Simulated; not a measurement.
Someone proposes this structure and relaxes it. [YCl3]+ (intended: bonds Y1–Cl2, Y1–Cl3, Y1–Cl4), all coordinates scaled by 0.88.

```xyz
4

Y      0.0000     0.0000     0.0000
Cl     2.0774    -0.3392    -0.5723
Cl    -0.7881    -0.8947     1.8267
Cl    -1.2893     1.2339    -1.2544
```
Charge +1, spin multiplicity 2.

The numbers are results of PBE0/def2-TZVP with def2 ECPs, unrestricted as run, not measurements.

After 12 energy evaluations the energy has fallen by 225.8 kJ/mol and the intended bonds are there. The end point (C2v): first-order saddle, 62i cm⁻¹. The lowest imaginary mode moves mainly Cl3, Y1, Cl2, Cl4.
Pushed off the saddle, the structure relaxes by a further 20.33 kJ/mol and now the bonds are those of the previous point (now against before: sorted bond angles differing by up to 34°). The end point (Cs): minimum.

Final geometry:
Distances (Å): Y1–Cl2 2.504, Y1–Cl3 2.345, Y1–Cl4 2.504; angles (°): Cl2–Y1–Cl3 114.1, Cl2–Y1–Cl4 64.5, Cl3–Y1–Cl4 114.1.

At the end point <S²> = 0.76. Spin–orbit coupling is left out, which matters for heavy atoms. The multiplicity was held at 2; other spin states were not compared, and one may lie lower. Bonds are judged by distance (1.2 times the sum of covalent radii, 1.32 for bridging hydrogen, 1.5 where pieces are held stiffly; atoms across a flat four-ring of two O, N, S or halogen bridges, and doubly bridged s-block atoms, are not joined).
